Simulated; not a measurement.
Program: an electronic-structure code. Geometries: PBE0-D4/def2-TZVP. ΔE: electronic, gas phase. CBS: MP2 limit from def2 TZ/QZ plus the TZ coupled-cluster correction, frozen cores. One conformer a species, not always the lowest.

Consider the redistribution: `C#CBN` + `FB[SiH2]Cl` → `NB[SiH2]Cl` + `C#CBF`.

```csv
species,CCSD(T)/CBS(def2) energy (Eh)
`C#CBN`,-157.99831
`FB[SiH2]Cl`,-875.32301
`NB[SiH2]Cl`,-831.44314
`C#CBF`,-201.88373
```

Work out ΔE.

ΔE = (-831.44314) + (-201.88373) − (-157.99831) − (-875.32301) = -0.00555 Eh = -0.15 eV.

Largest T1 diagnostic among the species: 0.015.

At CCSD(T), def2-SVP lies −0.05 eV from the extrapolated value and def2-TZVPP −0.01 eV. Leaving LDA and LC-ωPBE aside and taking each functional with its dispersion term where it has one, the values, not all of them listed here, spread over 0.03 eV, from B97M-V to ωB97X-V. In def2-TZVPP, CCSD(T) changes the Hartree–Fock value by −0.04 eV (the triples alone add −0.01 eV) and MP2 changes it by −0.04 eV.

Wall-clock times of runs on species here: PBE0-D4/def2-TZVP vibrational analysis (4 runs), 37 s to 2 min each. They ran on 2 threads of Arm Neoverse V1 or Arm Neoverse V2 (where recorded). Some shared hosts; development build.
